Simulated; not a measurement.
Species: neutral oganesson. Configuration: [Rn] 5f14 6d10 7p6 6f2 (a chosen configuration; the ground configuration is not known).

Calculated with a radial shooting solver on a logarithmic mesh with Libxc functionals: scalar-relativistic Kohn-Sham, PBEsol, spin-polarised, spherical densities, point nucleus; open shells are filled with parallel spins first (spin-orbit coupling, left out, can overturn this in heavy ions).

Energy parts (hartree):
part                        energy
total                  -54477.9180
kinetic                 79144.7727
electron-nucleus      -151663.7545
Hartree                 18789.8005
exchange-correlation     -748.7366

Orbitals (lengths in bohr, moments of r in powers of bohr; r(max) is where P^2 peaks):
[
 {"orbital": "1s down", "occ.": "1", "eigenvalue (hartree)": "-8305.465", "r(max)": "0.004351", "<r^2>": "0.0001118", "<r^4>": "4.154e-08"},
 {"orbital": "1s up", "occ.": "1", "eigenvalue (hartree)": "-8305.465", "r(max)": "0.004351", "<r^2>": "0.0001118", "<r^4>": "4.154e-08"},
 {"orbital": "2s down", "occ.": "1", "eigenvalue (hartree)": "-1742.583", "r(max)": "0.03020", "<r^2>": "0.001620", "<r^4>": "4.847e-06"},
 {"orbital": "2s up", "occ.": "1", "eigenvalue (hartree)": "-1742.583", "r(max)": "0.03020", "<r^2>": "0.001620", "<r^4>": "4.847e-06"},
 {"orbital": "2p down", "occ.": "3", "eigenvalue (hartree)": "-1232.207", "r(max)": "0.02961", "<r^2>": "0.001859", "<r^4>": "7.058e-06"},
 {"orbital": "2p up", "occ.": "3", "eigenvalue (hartree)": "-1232.207", "r(max)": "0.02961", "<r^2>": "0.001859", "<r^4>": "7.058e-06"},
 {"orbital": "3s up", "occ.": "1", "eigenvalue (hartree)": "-473.2979", "r(max)": "0.08899", "<r^2>": "0.01076", "<r^4>": "0.0001773"},
 {"orbital": "3s down", "occ.": "1", "eigenvalue (hartree)": "-473.2977", "r(max)": "0.08899", "<r^2>": "0.01076", "<r^4>": "0.0001773"},
 {"orbital": "3p up", "occ.": "3", "eigenvalue (hartree)": "-338.6486", "r(max)": "0.1007", "<r^2>": "0.01391", "<r^4>": "0.0003037"},
 {"orbital": "3p down", "occ.": "3", "eigenvalue (hartree)": "-338.6484", "r(max)": "0.1007", "<r^2>": "0.01391", "<r^4>": "0.0003037"},
 {"orbital": "3d up", "occ.": "5", "eigenvalue (hartree)": "-270.0940", "r(max)": "0.08396", "<r^2>": "0.01203", "<r^4>": "0.0002507"},
 {"orbital": "3d down", "occ.": "5", "eigenvalue (hartree)": "-270.0939", "r(max)": "0.08396", "<r^2>": "0.01203", "<r^4>": "0.0002507"},
 {"orbital": "4s up", "occ.": "1", "eigenvalue (hartree)": "-139.7676", "r(max)": "0.1983", "<r^2>": "0.04813", "<r^4>": "0.003304"},
 {"orbital": "4s down", "occ.": "1", "eigenvalue (hartree)": "-139.7675", "r(max)": "0.1983", "<r^2>": "0.04813", "<r^4>": "0.003304"},
 {"orbital": "4p up", "occ.": "3", "eigenvalue (hartree)": "-96.51374", "r(max)": "0.2292", "<r^2>": "0.06470", "<r^4>": "0.006033"},
 {"orbital": "4p down", "occ.": "3", "eigenvalue (hartree)": "-96.51366", "r(max)": "0.2292", "<r^2>": "0.06470", "<r^4>": "0.006033"},
 {"orbital": "4d up", "occ.": "5", "eigenvalue (hartree)": "-70.51305", "r(max)": "0.2325", "<r^2>": "0.07006", "<r^4>": "0.007383"},
 {"orbital": "4d down", "occ.": "5", "eigenvalue (hartree)": "-70.51296", "r(max)": "0.2325", "<r^2>": "0.07006", "<r^4>": "0.007383"},
 {"orbital": "4f up", "occ.": "7", "eigenvalue (hartree)": "-47.48254", "r(max)": "0.1949", "<r^2>": "0.06245", "<r^4>": "0.006483"},
 {"orbital": "4f down", "occ.": "7", "eigenvalue (hartree)": "-47.48239", "r(max)": "0.1949", "<r^2>": "0.06245", "<r^4>": "0.006483"},
 {"orbital": "5s up", "occ.": "1", "eigenvalue (hartree)": "-39.11975", "r(max)": "0.3929", "<r^2>": "0.1821", "<r^4>": "0.04579"},
 {"orbital": "5s down", "occ.": "1", "eigenvalue (hartree)": "-39.11942", "r(max)": "0.3929", "<r^2>": "0.1821", "<r^4>": "0.04579"},
 {"orbital": "5p up", "occ.": "3", "eigenvalue (hartree)": "-24.56099", "r(max)": "0.4620", "<r^2>": "0.2565", "<r^4>": "0.09190"},
 {"orbital": "5p down", "occ.": "3", "eigenvalue (hartree)": "-24.56066", "r(max)": "0.4620", "<r^2>": "0.2565", "<r^4>": "0.09190"},
 {"orbital": "5d up", "occ.": "5", "eigenvalue (hartree)": "-14.87968", "r(max)": "0.5065", "<r^2>": "0.3241", "<r^4>": "0.1518"},
 {"orbital": "5d down", "occ.": "5", "eigenvalue (hartree)": "-14.87941", "r(max)": "0.5065", "<r^2>": "0.3241", "<r^4>": "0.1518"},
 {"orbital": "6s up", "occ.": "1", "eigenvalue (hartree)": "-8.83082", "r(max)": "0.7602", "<r^2>": "0.7026", "<r^4>": "0.6802"},
 {"orbital": "6s down", "occ.": "1", "eigenvalue (hartree)": "-8.83055", "r(max)": "0.7602", "<r^2>": "0.7025", "<r^4>": "0.6800"},
 {"orbital": "5f up", "occ.": "7", "eigenvalue (hartree)": "-6.18410", "r(max)": "0.5457", "<r^2>": "0.4304", "<r^4>": "0.2936"},
 {"orbital": "5f down", "occ.": "7", "eigenvalue (hartree)": "-6.18382", "r(max)": "0.5457", "<r^2>": "0.4303", "<r^4>": "0.2935"},
 {"orbital": "6p up", "occ.": "3", "eigenvalue (hartree)": "-4.60382", "r(max)": "0.9346", "<r^2>": "1.110", "<r^4>": "1.732"},
 {"orbital": "6p down", "occ.": "3", "eigenvalue (hartree)": "-4.60250", "r(max)": "0.9346", "<r^2>": "1.109", "<r^4>": "1.730"},
 {"orbital": "6d up", "occ.": "5", "eigenvalue (hartree)": "-1.79347", "r(max)": "1.143", "<r^2>": "1.855", "<r^4>": "5.174"},
 {"orbital": "6d down", "occ.": "5", "eigenvalue (hartree)": "-1.79005", "r(max)": "1.143", "<r^2>": "1.852", "<r^4>": "5.151"},
 {"orbital": "7p up", "occ.": "3", "eigenvalue (hartree)": "-0.58964", "r(max)": "2.151", "<r^2>": "6.581", "<r^4>": "64.00"},
 {"orbital": "7p down", "occ.": "3", "eigenvalue (hartree)": "-0.57907", "r(max)": "2.146", "<r^2>": "6.535", "<r^4>": "63.10"},
 {"orbital": "6f up", "occ.": "2", "eigenvalue (hartree)": "-0.01661", "r(max)": "2.316", "<r^2>": "89.84", "<r^4>": "18750"}
]

The highest occupied level is 6f up at -0.452 eV. The density falls to 0.001 e/bohr^3 at r = 4.67 bohr. Summed over all electrons, <r^2> = 259.1 bohr^2, which gives a Langevin (diamagnetic) susceptibility term of -205 x 10^-6 cm^3/mol.

The run behind this took 0.73 s (wall time) on one thread (processor not recorded).
